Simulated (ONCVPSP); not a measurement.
**Pseudopotential generation for potassium: ONCV, PBE, scalar-relativistic.**

Input for ONCVPSP 4.0.1:

```
# ATOM AND REFERENCE CONFIGURATION
# atsym  z   nc   nv     iexc    psfile
  K 19.00    3    4        4      upf
#
#   n    l    f
    1    0    2.00
    2    0    2.00
    2    1    6.00
    3    0    2.00
    3    1    6.00
    4    0    0.75
    4    1    0.25
#
# PSEUDOPOTENTIAL AND OPTIMIZATION
# lmax
    2
#
#   l,   rc,      ep,       ncon, nbas, qcut
    0    2.00    0.00    4    7    5.60
    1    2.20    0.00    4    8    8.00
    2    1.90    0.33    3    6    5.40
#
# LOCAL POTENTIAL
# lloc, lpopt,  rc(5),   dvloc0
    4    5    1.35    6.00
#
# VANDERBILT-KLEINMAN-BYLANDER PROJECTORs
# l, nproj, debl
    0    2    1.10
    1    2    1.00
    2    2    0.80
#
# MODEL CORE CHARGE
# icmod, fcfact, rcfact
    3    5.50    1.60
#
# LOG DERIVATIVE ANALYSIS
# epsh1, epsh2, depsh
   -3.00    5.00    0.02
#
# OUTPUT GRID
# rlmax, drl
    6.00    0.01
#
# TEST CONFIGURATIONS
# ncnf
    4
# nvcnf
#   n    l    f
    4
    3    0    2.00
    3    1    6.00
    4    0    1.00
    4    1    0.00
#
    4
    3    0    2.00
    3    1    6.00
    4    0    0.00
    4    1    0.00
#
    4
    3    0    2.00
    3    1    6.00
    4    0    0.50
    4    1    0.00
#
    4
    3    0    1.00
    3    1    6.00
    4    0    1.00
    4    1    0.00
#
```

Command:

```bash
oncvpsp.x < K.dat > K.out
```

The program printed (shortened: citation, most of the input echo, consistency checks and plot data are left out):

```
ONCVPSP  (Optimized Norm-Conservinng Vanderbilt PSeudopotential)
scalar-relativistic version 4.0.1

#   n    l    f        energy (Ha)
    1    0    2.00    -1.2945455E+02
    2    0    2.00    -1.3001585E+01
    2    1    6.00    -1.0308337E+01
    3    0    2.00    -1.3128804E+00
    3    1    6.00    -7.0524924E-01
    4    0    0.75    -9.1931550E-02
    4    1    0.25    -3.5607900E-02

Reference configufation results
  iterations    26
  all-electron total energy (Ha)   -6.02072763D+02

Begin loop to  construct optimized pseudo wave functions
and semi-local pseudopoentials for all angular momenta

Calculating optimized projector #   1

 for l=   0

    Fraction of norm inside rc  0.921340
    Optimizing pswf for qcut=   5.60 a_B^-1,  ecut=  15.70 Ha
    Residual kinetic energy error=  7.97D-06 Ha

    Energy error per electron        Cutoff
         Ha          eV             Ha
         0.01000     0.27211        4.10
         0.00100     0.02721       10.39
         0.00010     0.00272       13.11
         0.00001     0.00027       15.95

Calculating optimized projector #   2

 for l=   0

    Fraction of norm inside rc  0.028119
    Optimizing pswf for qcut=   5.60 a_B^-1,  ecut=  15.70 Ha
    Residual kinetic energy error=  3.39D-06 Ha

    Energy error per electron        Cutoff
         Ha          eV             Ha
         0.01000     0.27211        2.14
         0.00100     0.02721        6.61
         0.00010     0.00272       11.58
         0.00001     0.00027       14.40

Calculating optimized projector #   1

 for l=   1

    Fraction of norm inside rc  0.893128
    Optimizing pswf for qcut=   8.00 a_B^-1,  ecut=  31.98 Ha
    Residual kinetic energy error=  2.13D-09 Ha

    Energy error per electron        Cutoff
         Ha          eV             Ha
         0.01000     0.27211        9.34
         0.00100     0.02721       13.21
         0.00010     0.00272       16.75
         0.00001     0.00027       20.10

Calculating optimized projector #   2

 for l=   1

    Fraction of norm inside rc  0.014113
    Optimizing pswf for qcut=   8.00 a_B^-1,  ecut=  31.98 Ha
    Residual kinetic energy error=  5.01D-09 Ha

    Energy error per electron        Cutoff
         Ha          eV             Ha
         0.01000     0.27211        3.81
         0.00100     0.02721        7.73
         0.00010     0.00272       11.39
         0.00001     0.00027       15.12

   Wellstate for l =  2  n =  4
     eigenvalue =   0.3300
     asymptotic potential =   0.8300
     half-point radius =  7.1278

   Wellstate for l =  2  n =  4
     eigenvalue =   1.1300
     asymptotic potential =   1.6300
     half-point radius =  3.3012

Calculating optimized projector #   1

 for l=   2

    Fraction of norm inside rc  0.224332
    Optimizing pswf for qcut=   5.39 a_B^-1,  ecut=  14.55 Ha
    Residual kinetic energy error=  9.43D-04 Ha

    Energy error per electron        Cutoff
         Ha          eV             Ha
         0.01000     0.27211       11.00
         0.00100     0.02721       14.60
         0.00010     0.00272       37.23
         0.00001     0.00027       74.26

Calculating optimized projector #   2

 for l=   2

    Fraction of norm inside rc  0.274688
    Optimizing pswf for qcut=   5.39 a_B^-1,  ecut=  14.55 Ha
    Residual kinetic energy error=  8.22D-03 Ha

    Energy error per electron        Cutoff
         Ha          eV             Ha
         0.01000     0.27211       14.20
         0.00100     0.02721       23.79
         0.00010     0.00272       42.10
         0.00001     0.00027       51.92

Construct Vanderbilt / Kleinmman-Bylander projectors

B matrix Hermiticity error, ll=   0
   1   2    4.0171E-05

  Orthonormal projector coefficients  1.4893E+00 -8.6069E-01

B matrix Hermiticity error, ll=   1
   1   2    1.2582E-05

  Orthonormal projector coefficients -2.4658E+00  6.6664E-01

B matrix Hermiticity error, ll=   2
   1   2   -3.4060E-05

  Orthonormal projector coefficients -4.7541E+00 -1.6904E+00

Model core correction analysis
  based on d2Exc/dn_idn_j

d2excae - all-electron derivatives

   -3.772198D-02   -3.313487D-02   -1.868510D-03   -7.014814D-04
   -3.313537D-02   -3.095125D-02   -2.703602D-03   -7.783556D-04
   -1.867330D-03   -2.700149D-03   -3.520737D-02   -2.825990D-02
   -7.011999D-04   -7.768877D-04   -2.817762D-02   -3.604642D-02

d2excps - pseudofunction derivatives with no core correction

   -4.194382D-02   -3.431500D-02   -2.153835D-03   -7.526102D-04
   -3.431568D-02   -3.246168D-02   -2.771211D-03   -8.246080D-04
   -2.152980D-03   -2.767772D-03   -3.522349D-02   -2.826220D-02
   -7.523447D-04   -8.231458D-04   -2.817993D-02   -3.604767D-02

rms 2nd derivative error    1.200861E-03

rmatch, rhocmatch    0.6705    7.2715

Teter function model core charge with specified parameters

d2excps - pseudofunction derivatives with core correction

   -3.158656D-02   -2.939476D-02   -1.590599D-03   -6.043652D-04
   -2.939469D-02   -2.931300D-02   -2.501460D-03   -7.273815D-04
   -1.589363D-03   -2.497994D-03   -3.519314D-02   -2.825424D-02
   -6.040606D-04   -7.259098D-04   -2.817197D-02   -3.604473D-02

rms 2nd derivative error    2.070160E-03

Pseudoatom total energy  -28.697703

Diagnostic tests using Vanderbilt-Kleinman-Bylander pseudopotentials
  1 or more projectors used as specified by nproj input data

   l    rcore       rmatch      e in        delta e   norm test  slope test

   0   2.0036515   2.0644867  -1.3128804   0.0000003   1.0000761   1.0000735
   0   2.0036515   2.0644867  -0.0919315   0.0000006   1.0000176   1.0000150

   1   2.2049049   2.2718506  -0.7052492   0.0000003   1.0000560   1.0000601
   1   2.2049049   2.2718506  -0.0356079   0.0000003   1.0000207   1.0000160

   2   1.9100218   1.9680142   0.3300000  -0.0001299   0.9999635   0.9999635
   2   1.9100218   1.9680142   1.1300000   0.0000194   1.0000677   1.0000677

 Testing for bound ghosts
   n   l    E NL Schr. Eq   E Basis Diag.   E Cutoff

   1   0       -1.312880       -1.312813     47.24
   2   0       -0.091931       -0.005424     47.24

   2   1       -0.705249       -0.705220     62.44
   3   1       -0.035608        0.080367     62.44

   3   2       -0.002210        0.080258     50.63

 Testing for highly-localized positive-energy ghosts
       l    <radius>/rc     E Basis Diag.   E Cutoff

Test configuration 0

   n   l     f        eae           eps        diff
   1   0  2.0000 -129.45454849
   2   0  2.0000  -13.00158473
   2   1  6.0000  -10.30833728
   3   0  2.0000   -1.31288036   -1.31288008    2.83D-07
   3   1  6.0000   -0.70524924   -0.70524891    3.34D-07
   4   0  0.7500   -0.09193155   -0.09193090    6.48D-07
   4   1  0.2500   -0.03560790   -0.03560758    3.16D-07

    Total energies and differences
      AE_ref= -6.02072763D+02  AE_tst= -6.02072763D+02  dif=  0.00D+00
      PS_ref= -2.86977032D+01  PS_tst= -2.86977032D+01  dif= -1.95D-13
      PSP excitation error=  1.95D-13

Test configuration 1

   n   l     f        eae           eps        diff
   1   0  2.0000 -129.44038251
   2   0  2.0000  -12.98741239
   2   1  6.0000  -10.29417630
   3   0  2.0000   -1.29883616   -1.29879478    4.14D-05
   3   1  6.0000   -0.69138552   -0.69137362    1.19D-05
   4   0  1.0000   -0.08522295   -0.08522147    1.48D-06

    Total energies and differences
      AE_ref= -6.02072763D+02  AE_tst= -6.02086749D+02  dif= -1.40D-02
      PS_ref= -2.86977032D+01  PS_tst= -2.87116891D+01  dif= -1.40D-02
      PSP excitation error= -5.26D-08

Test configuration 2

   n   l     f        eae           eps        diff
   1   0  2.0000 -129.66739374
   2   0  2.0000  -13.21395340
   2   1  6.0000  -10.52072654
   3   0  2.0000   -1.52334603   -1.52353200   -1.86D-04
   3   1  6.0000   -0.91447343   -0.91451527   -4.18D-05

    Total energies and differences
      AE_ref= -6.02072763D+02  AE_tst= -6.01928226D+02  dif=  1.45D-01
      PS_ref= -2.86977032D+01  PS_tst= -2.85531604D+01  dif=  1.45D-01
      PSP excitation error= -5.31D-06

Test configuration 3

   n   l     f        eae           eps        diff
   1   0  2.0000 -129.54504890
   2   0  2.0000  -13.09187533
   2   1  6.0000  -10.39864742
   3   0  2.0000   -1.40249466   -1.40253415   -3.95D-05
   3   1  6.0000   -0.79458991   -0.79459333   -3.42D-06
   4   0  0.5000   -0.15740455   -0.15740509   -5.37D-07

    Total energies and differences
      AE_ref= -6.02072763D+02  AE_tst= -6.02026429D+02  dif=  4.63D-02
      PS_ref= -2.86977032D+01  PS_tst= -2.86513675D+01  dif=  4.63D-02
      PSP excitation error= -1.09D-06

Test configuration 4

   n   l     f        eae           eps        diff
   1   0  2.0000 -130.05802467
   2   0  2.0000  -13.58752142
   2   1  6.0000  -10.89554711
   3   0  1.0000   -1.80048558   -1.80947808   -8.99D-03
   3   1  6.0000   -1.17240805   -1.17509044   -2.68D-03
   4   0  1.0000   -0.31778079   -0.31828814   -5.07D-04

    Total energies and differences
      AE_ref= -6.02072763D+02  AE_tst= -6.00543493D+02  dif=  1.53D+00
      PS_ref= -2.86977032D+01  PS_tst= -2.71642711D+01  dif=  1.53D+00
      PSP excitation error= -4.16D-03
```

The run took about 4.4 s on one core of a shared server CPU.
